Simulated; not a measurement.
Isomers of C4H7B, relaxed with PBE0-D4/def2-TZVP; electronic energies, one conformer each and not always the lowest. Functionals use def2-TZVPP; CBS adds triple-zeta CCSD(T) − MP2 to the MP2 limit of def2-TZVPP and def2-QZVPP.

(1) Order them by energy at frozen-core CCSD(T)/CBS, lowest first. (Estimate.)
A. `C#CB(C)C`
B. `C=C1CB1C`
C. `CC1=C(C)B1`
D. `BC=C1CC1`

(2) How do B3LYP-D4, HF/CBS(def2), r2SCAN-D4, PBE-D4 place them (kJ/mol, against `C#CB(C)C`)? (Best estimate.)

## Answers

(1) A (0.0 kJ/mol), C (25.7 kJ/mol), B (99.7 kJ/mol), D (130.2 kJ/mol).

(2) The program gave:
| isomer | B3LYP-D4 | HF/CBS(def2) | r2SCAN-D4 | PBE-D4 |
| --- | --- | --- | --- | --- |
| `BC=C1CC1` | 120.1 | 125.9 | 114.0 | 104.2 |
| `C=C1CB1C` | 89.1 | 112.3 | 78.2 | 67.1 |
| `CC1=C(C)B1` | 18.5 | 17.4 | 8.7 | 2.2 |

B3LYP here is the variant with VWN-RPA as its local correlation; programs differ in this.

Wall-clock times of runs on species here: PBE0-D4/def2-TZVP vibrational analysis (2 runs), 2.4 to 3.7 min each. They ran on 4 threads of Arm Neoverse V1 (where recorded). Some shared hosts; development build.
